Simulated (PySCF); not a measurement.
Someone meant to run HF/3-21G in PySCF on C₄H₉O₂ (SMILES [CH2]OCC(C)O), doublet, at a GFN2-xTB geometry.

The PySCF input:
```python
from pyscf import gto, scf

mol = gto.Mole()
mol.atom = '''
C     2.44429592   -1.02503628   -0.30093565
O     1.31720491   -0.30874313   -0.56583977
C     0.46397681   -0.08288066    0.52738845
C    -0.78368637    0.65746024    0.03894765
C    -1.61108653   -0.22008434   -0.89623149
0    -1.50290815    1.02973766    1.19642637
H     2.49044820   -1.62960395    0.58697247
H     3.00838206   -1.27513126   -1.17673703
H     0.96317964    0.52974000    1.29056499
H     0.16839632   -1.03268951    0.99436903
H    -0.45232858    1.55679033   -0.50523325
H    -1.98942224   -1.08474277   -0.35488689
H    -2.45322875    0.33792816   -1.30164553
H    -0.98643999   -0.55931603   -1.71727797
H    -2.34435957    1.41231493    0.92416785
'''
mol.basis = '3-21g'
mol.charge = 0
mol.spin = 1
mol.verbose = 4
mol.build()

mf = scf.UHF(mol)
mf.kernel()
```

What the program printed (banner, timings and long lists left out):

```
Traceback (most recent call last):
  File "site-packages/pyscf/gto/basis/__init__.py", line 718, in load
  File "site-packages/pyscf/gto/basis/parse_nwchem.py", line 102, in load
pyscf.lib.exceptions.BasisNotFoundError: Basis set not found for X

During handling of the above exception, another exception occurred:

Traceback (most recent call last):
  File "site-packages/pyscf/gto/basis/__init__.py", line 737, in load
  File "site-packages/basis_set_exchange/api.py", line 235, in get_basis
  File "site-packages/basis_set_exchange/misc.py", line 226, in expand_elements
  File "site-packages/basis_set_exchange/misc.py", line 43, in _Z_from_str
  File "site-packages/basis_set_exchange/lut.py", line 241, in element_Z_from_sym
  File "site-packages/basis_set_exchange/lut.py", line 171, in element_data_from_sym
KeyError: "No element data for symbol 'X'"

During handling of the above exception, another exception occurred:

Traceback (most recent call last):
  File "input.py", line 25, in <module>
  File "site-packages/pyscf/gto/mole.py", line 2563, in build
  File "site-packages/pyscf/gto/mole.py", line 458, in format_basis
  File "site-packages/pyscf/gto/mole.py", line 493, in converter
  File "site-packages/pyscf/gto/mole.py", line 486, in load
  File "site-packages/pyscf/gto/basis/__init__.py", line 740, in load
pyscf.lib.exceptions.BasisNotFoundError: Basis set not found for X in 3-21g
```

### Question
Find the mistake and give the fix.

### Answer
The element symbol of atom 6 was typed as 0. The program stops before any SCF cycle: `pyscf.lib.exceptions.BasisNotFoundError: Basis set not found for X in 3-21g`. Mend: type O.
```diff
 mol.atom = '''
-C     2.44429592   -1.02503628   -0.30093565
-O     1.31720491   -0.30874313   -0.56583977
-C     0.46397681   -0.08288066    0.52738845
-C    -0.78368637    0.65746024    0.03894765
-C    -1.61108653   -0.22008434   -0.89623149
-0    -1.50290815    1.02973766    1.19642637
-H     2.49044820   -1.62960395    0.58697247
-H     3.00838206   -1.27513126   -1.17673703
-H     0.96317964    0.52974000    1.29056499
-H     0.16839632   -1.03268951    0.99436903
-H    -0.45232858    1.55679033   -0.50523325
-H    -1.98942224   -1.08474277   -0.35488689
-H    -2.45322875    0.33792816   -1.30164553
-H    -0.98643999   -0.55931603   -1.71727797
-H    -2.34435957    1.41231493    0.92416785
+    C     2.444296   -1.025036   -0.300936
+    O     1.317205   -0.308743   -0.565840
+    C     0.463977   -0.082881    0.527388
+    C    -0.783686    0.657460    0.038948
+    C    -1.611087   -0.220084   -0.896231
+    O    -1.502908    1.029738    1.196426
+    H     2.490448   -1.629604    0.586972
+    H     3.008382   -1.275131   -1.176737
+    H     0.963180    0.529740    1.290565
+    H     0.168396   -1.032690    0.994369
+    H    -0.452329    1.556790   -0.505233
+    H    -1.989422   -1.084743   -0.354887
+    H    -2.453229    0.337928   -1.301646
+    H    -0.986440   -0.559316   -1.717278
+    H    -2.344360    1.412315    0.924168
 '''
```
The mended run converges to -304.66513 Eh.
